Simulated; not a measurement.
C₈H₁₄MnO₆⁺, that is trans-Mn(MeOH)2(malonaldehydate)2 with one electron fewer. Charge 1, multiplicity 5. Geometry r2SCAN-D4/def2-SVP; atoms count from 1.

```
atom    x (Å)    y (Å)    z (Å)
 Mn1  -0.0339   0.0210   0.0429
  O2  -2.0487   0.3394  -0.7760
  C3  -3.0398  -0.6859  -0.9318
  H4  -2.2377   1.0878  -1.3608
  H5  -4.0420  -0.2905  -0.7067
  H6  -2.7905  -1.4742  -0.2103
  H7  -3.0215  -1.1059  -1.9506
  O8   1.9698  -0.2809   0.8996
  C9   3.0667   0.6359   0.7836
 H10   2.2837  -1.1577   1.1646
 H11   3.6094   0.7126   1.7381
 H12   2.6328   1.6125   0.5341
 H13   3.7581   0.3287  -0.0178
 O14  -0.8421  -0.8009   1.5887
 C15  -1.2050  -0.2167   2.6615
 C16  -1.0930   1.1481   2.9438
 C17  -0.5389   2.0455   2.0257
 O18  -0.0836   1.7624   0.8698
 H19  -1.6503  -0.8800   3.4251
 H20  -1.4460   1.5224   3.9058
 H21  -0.4738   3.1134   2.3030
 O22   0.7479   0.8441  -1.5242
 C23   1.1578   0.2550  -2.5767
 C24   1.1055  -1.1193  -2.8334
 C25   0.5522  -2.0183  -1.9152
 O26   0.0605  -1.7297  -0.7760
 H27   1.5911   0.9205  -3.3459
 H28   1.4925  -1.4981  -3.7806
 H29   0.5188  -3.0912  -2.1801
```

Single mean-field runs in def2-TZVP are fitted with def2-universal-jkfit. The name describes the sextet; other states may take another shape.

(1) Estimate the Mulliken populations from the PBE0/def2-TZVP orbitals of the program.

(2) Where does the spin sit?

(3) And the Mayer bond orders between heavy atoms (over 0.3)?

Answers

(1) 
```csv
atom,charge (e),spin (α − β),d electrons
Mn1,0.77,4.11,5.10
O2,-0.43,0.01,–
C3,-0.23,0.01,–
H4,0.35,0.00,–
H5,0.16,0.00,–
H6,0.17,0.00,–
H7,0.15,0.00,–
O8,-0.43,0.01,–
C9,-0.23,0.01,–
H10,0.35,0.00,–
H11,0.16,0.00,–
H12,0.17,0.00,–
H13,0.15,0.00,–
O14,-0.34,-0.05,–
C15,0.20,0.02,–
C16,-0.27,0.01,–
C17,0.20,0.02,–
O18,-0.34,-0.05,–
H19,0.17,-0.01,–
H20,0.17,0.00,–
H21,0.17,-0.01,–
O22,-0.34,-0.05,–
C23,0.18,0.02,–
C24,-0.27,0.01,–
C25,0.18,0.02,–
O26,-0.34,-0.05,–
H27,0.17,-0.01,–
H28,0.17,0.00,–
H29,0.17,-0.01,–
```
Mulliken values depend strongly on the basis.

(2) Summed by element: Mn 4.11, O -0.18, C 0.09, H -0.02, of 4 unpaired in all. Largest on single atoms: Mn1 4.11, O14 -0.05, O18 -0.05.

(3) Mn1–O14 0.65 (1.93 Å); Mn1–O18 0.65 (1.93 Å); Mn1–O22 0.63 (1.94 Å); Mn1–O26 0.63 (1.94 Å); O2–C3 0.90 (1.43 Å); O8–C9 0.90 (1.43 Å); O14–C15 1.41 (1.27 Å); C15–C16 1.40 (1.40 Å); C16–C17 1.40 (1.40 Å); C17–O18 1.41 (1.27 Å); O22–C23 1.42 (1.27 Å); C23–C24 1.40 (1.40 Å); C24–C25 1.40 (1.40 Å); C25–O26 1.42 (1.27 Å).
